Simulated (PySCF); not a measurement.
RaCl: from constants to spectrum

UHF-CCSD(T) constants of RaCl, ²Σ⁺ (doublet), unpaired electrons σ ↑ (PySCF, spin-free X2C with a Gaussian nucleus, basis sets Ra cc-pVTZ-X2C, Cl cc-pVTZ-DK; masses 226.0254 and 34.9689 u):

| Item | Value |
| --- | --- |
| ωe | 250.8 cm⁻¹ |
| ωexe | 0.738 cm⁻¹ |
| Be | 0.070684 cm⁻¹ |
| αe | 0.000286 cm⁻¹ |
| De to Ra + Cl | 4.03 eV |

What force constant and bond length do these constants imply?

Reduced mass μred = 30.284 u; k = 5.8918×10⁻⁷·μred·ωe² (u, cm⁻¹, mdyn/Å) = 1.12 mdyn/Å; Re = √(16.8576/(μred·Be)) (u, cm⁻¹, Å) = 2.806 Å.

Estimate the centrifugal constant D from the Kratzer relation and find the Dunham coefficient a1.

D = 4Be³/ωe² = 2.25e-08 cm⁻¹; a1 = −1 − αeωe/(6Be²) = -3.39.

Correlated steps freeze 39 core orbitals. Spin–orbit coupling is left out, which matters for elements this heavy, above all for dissociation energies. The state was picked by a PBE0 search and need not be the measured ground state.
